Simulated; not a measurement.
Neutral flerovium, 114 electrons, occupied as [Rn] 5f14 6d10 7s2 7p2 (a chosen configuration; the ground configuration is not known). Calculated with a radial shooting solver on a logarithmic mesh with Libxc functionals: scalar-relativistic Kohn-Sham, exchange-only LDA, spin-polarised, spherical densities, finite nucleus; open shells are filled with parallel spins first (spin-orbit coupling, left out, can overturn this in heavy ions); Fermi nuclear charge, rms radius 6.1 fm (estimated from 0.836 A^(1/3) + 0.57 fm).

Local quantities along the radius. ELF = 1/(1 + alpha^2) is the electron localisation function; alpha = (tau - tau_W)/tau_unif compares the Pauli kinetic energy density with that of the uniform gas (summed over spins); -r V(r) is the screened charge that the Kohn-Sham potential of spin up presents (atomic units). tau is taken from the large components.

r (bohr)	ELF	alpha	-r V(r)
0.0008416	1.000	0.01516	113.2
0.001168	1.000	0.02052	112.9
0.001622	0.999	0.02938	112.5
0.002251	0.998	0.04526	111.8
0.0031	0.994	0.07562	111.1
0.004304	0.980	0.1438	110.0
0.005975	0.912	0.3108	108.6
0.008294	0.661	0.7159	106.8
0.01142	0.368	1.310	104.5
0.01586	0.391	1.248	101.4
0.02201	0.659	0.7195	97.55
0.03031	0.753	0.5724	92.86
0.04208	0.524	0.9524	86.99
0.05841	0.364	1.323	79.98
0.08109	0.654	0.7273	71.81
0.1117	0.583	0.8464	62.90
0.155	0.360	1.333	53.09
0.2152	0.689	0.6715	43.03
0.2987	0.456	1.092	33.51
0.4114	0.429	1.154	24.99
0.5711	0.631	0.7642	17.20
0.7928	0.439	1.131	11.07
1.101	0.536	0.9297	6.684
1.516	0.542	0.9199	3.842
2.104	0.459	1.086	2.144
2.921	0.402	1.220	1.274
4.022	0.440	1.128	0.8396
5.583	0.345	1.377	0.5563
7.751	0.080	3.402	0.3208
10.76	0.003	17.51	0.1391

On this mesh the ELF has minima near r = 0.014, 0.058, 0.16, 0.35, 0.79 bohr, which separate the shells, and maxima near 0.030 (0.75), 0.095 (0.69), 0.22 (0.69), 0.57 (0.63), 1.3 (0.56), 4.0 (0.44).

Self-consistent cycle (total energy in hartree, residual of the potential): 1: -49197.51522, 2e+01; 2: -49200.50128, 1e+01; 3: -49196.22992, 2e+00; 4: -49194.95375, 2e-01; 5: -49194.91114, 2e-02; 6: -49194.91566, 4e-03; 7: -49194.91593, 3e-04; 8: -49194.91599, 3e-04; 9: -49194.91600, 1e-05; 10: -49194.91600, 5e-05; 11: -49194.91600, 3e-06; 12: -49194.91600, 5e-08; 13: -49194.91600, 2e-08.

Cost: the calculation behind this took 0.46 s (wall time) on one thread of Arm Neoverse N1. The host was shared with other jobs, which can slow a run.
